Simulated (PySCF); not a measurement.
**Two-component Hartree-Fock for Ra⁶⁹⁺ (radium, charge +69)**

Start: [Ar] 3d1; 3d3/2 filled at m_j = +3/2. Calculated with PySCF 2.14 in an even-tempered Gaussian basis (15 s from 25 bohr⁻², ratio 2.8; 13 p from 32 bohr⁻², ratio 2.8; 8 d from 32 bohr⁻², ratio 2.8; 3 f from 98 bohr⁻², ratio 3): generalised Hartree-Fock with the X2C-1e Hamiltonian and a Gaussian nucleus; one run each with spin-orbit coupling (SO) switched off, then screened by Boettger's factors.

```tsv
spinor shell	electrons	ε, spin-free (eV)	ε, screened SO (eV)	weight of nominal j (screened SO)	rms radius, screened SO (bohr)
1s1/2	2	-110199.5	-110140.1	1.000	0.0163
2s1/2	2	-24865.6	-24846.1	1.000	0.0655
2p1/2	2	-21865.6	-24152.3	1.000	0.0550
2p3/2	4	-21865.6	-21020.5	1.000	0.0637
3s1/2	2	-9676.3	-9670.2	1.000	0.162
3p1/2	2	-8796.1	-9396.8	1.000	0.152
3p3/2	4	-8796.1	-8567.9	1.000	0.168
3d3/2	1	-8155.2	-8259.3	1.000	0.142
```

```csv
quantity,spin-free,screened SO
E (hartree),-19477.57980,-19540.73782
M_J,3/2,3/2
⟨J²⟩,3.975,3.750
⟨L²⟩,6.000,6.127
⟨S²⟩,0.750,0.877
```

Each row is a mean over spinors that exchange with the open shell spreads, by up to 32.616 eV (3p1/2).

Breit and QED terms are absent; they matter most for the inner s and p1/2 levels.

Densities and radii are taken from the X2C orbitals without a picture-change correction, which distorts them close to the nucleus.

Without spin-orbit coupling the j labels of p, d and f shells carry no meaning; the spin-free column gives the mean over the occupied spinors of each nl shell, and its ⟨J²⟩ belongs to a mixture of degenerate components.
